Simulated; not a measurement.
Someone proposes this structure and relaxes it. Ga(Me)2Cl (intended: SMILES [CH3][Ga]([CH3])[Cl]), torsions set: C2-Ga1-C6-H7 = 120 deg, C6-Ga1-C2-H3 = -60 deg.

```xyz
10

Ga     0.4771    -0.2050     0.2852
C     -1.0929    -1.5108     0.1664
H     -1.9712    -1.0711     0.6467
H     -0.8756    -2.4676     0.6413
H     -1.3423    -1.6836    -0.8838
C      0.6457     1.6973    -0.4461
H      0.8270     2.3936     0.3774
H     -0.2924     1.9897    -0.9261
H      1.4571     1.7905    -1.1688
Cl     2.1673    -0.9331     1.3077
```
Charge 0, spin multiplicity 1.

Level of theory: PBE/def2-TZVP, restricted.

After 7 energy evaluations the energy has fallen by 2.97 kcal/mol and the intended bonds are there. The end point (Cs): probably a shallow saddle point (31i cm⁻¹; another run reaches a lower structure with the same bonds). The set torsions now read 122, -61°.

Final geometry:
```xyz
10

Ga     0.4091    -0.1804     0.2478
C     -1.0775    -1.4714     0.1557
H     -1.9652    -1.0583     0.6567
H     -0.7996    -2.4165     0.6362
H     -1.3473    -1.6623    -0.8931
C      0.6062     1.6584    -0.4337
H      0.8258     2.3358     0.4033
H     -0.2967     2.0051    -0.9524
H      1.4593     1.7004    -1.1255
Cl     2.1857    -0.9108     1.3047
```

Bonds are judged by distance (1.2 times the sum of covalent radii, 1.32 for bridging hydrogen, 1.5 where pieces are held stiffly; atoms across a flat four-ring of two O, N, S or halogen bridges, and doubly bridged s-block atoms, are not joined).
